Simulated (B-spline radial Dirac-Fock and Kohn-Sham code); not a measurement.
## Magnetic form factor of the 5d shell of At¹³⁺

System: At¹³⁺, configuration 1s2 2s2 2p6 3s2 3p6 3d10 4s2 4p6 4d10 4f14 5s2 5p6 5d4.

Input of the calculation (task.json; shells as n, l, electrons):

```json
{"items": [{
  "Z": 85,
  "q": 13,
  "cfg": [[1, 0, 2], [2, 0, 2], [2, 1, 6], [3, 0, 2], [3, 1, 6], [3, 2, 10], [4, 0, 2], [4, 1, 6], [4, 2, 10], [4, 3, 14], [5, 0, 2], [5, 1, 6], [5, 2, 4]],
  "A": 210,
  "rrms": 5.5391,
  "do": ["scatter"],
  "s": [0.0, 0.05, 0.1, 0.15, 0.2, 0.25, 0.3, 0.35, 0.4, 0.45, 0.5, 0.6, 0.7, 0.8, 0.9, 1.0, 1.1, 1.2, 1.4, 1.6, 1.8, 2.0, 2.5, 3.0, 3.5, 4.0, 5.0, 6.0],
  "pz": [0, 0.1, 0.2, 0.3, 0.4, 0.5, 0.6, 0.8, 1.0, 1.2, 1.4, 1.6, 1.8, 2.0, 2.5, 3.0, 4.0, 5.0, 7.0, 10.0, 15.0, 20.0, 30.0, 40.0, 60.0, 100.0],
  "hv_scatter": [1000, 2000, 8047.8, 17479.3, 20000, 30000, 50000, 100000]
}]}
```

Run with: `python xray_run.py task.json out`

Level of theory: Dirac-Fock densities; a radial finite-basis atomic code. ⟨j_K⟩ is the integral of the 5d radial density with the spherical Bessel function j_K(4πsr), s = sin θ/λ.

| s (Å⁻¹) | ⟨j0⟩ | ⟨j2⟩ | ⟨j4⟩ |
| --- | --- | --- | --- |
| 0 | 1.0000 | 0.0000 | 0.0000 |
| 0.05 | 0.9804 | 0.0078 | 0.0000 |
| 0.1 | 0.9234 | 0.0302 | 0.0003 |
| 0.15 | 0.8348 | 0.0639 | 0.0016 |
| 0.2 | 0.7227 | 0.1044 | 0.0046 |
| 0.25 | 0.5973 | 0.1464 | 0.0104 |
| 0.3 | 0.4684 | 0.1847 | 0.0192 |
| 0.35 | 0.3453 | 0.2152 | 0.0314 |
| 0.4 | 0.2350 | 0.2350 | 0.0462 |
| 0.45 | 0.1424 | 0.2428 | 0.0629 |
| 0.5 | 0.0698 | 0.2390 | 0.0801 |
| 0.6 | -0.0166 | 0.2029 | 0.1108 |
| 0.7 | -0.0404 | 0.1454 | 0.1292 |
| 0.8 | -0.0277 | 0.0862 | 0.1314 |
| 0.9 | -0.0017 | 0.0384 | 0.1192 |
| 1 | 0.0225 | 0.0074 | 0.0974 |
| 1.1 | 0.0382 | -0.0079 | 0.0719 |
| 1.2 | 0.0442 | -0.0112 | 0.0475 |
| 1.4 | 0.0360 | 0.0001 | 0.0121 |
| 1.6 | 0.0186 | 0.0145 | -0.0025 |

Radial moments of the shell: ⟨r²⟩ = 1.075, ⟨r⁴⟩ = 1.653, ⟨r⁶⟩ = 3.395 in powers of bohr.
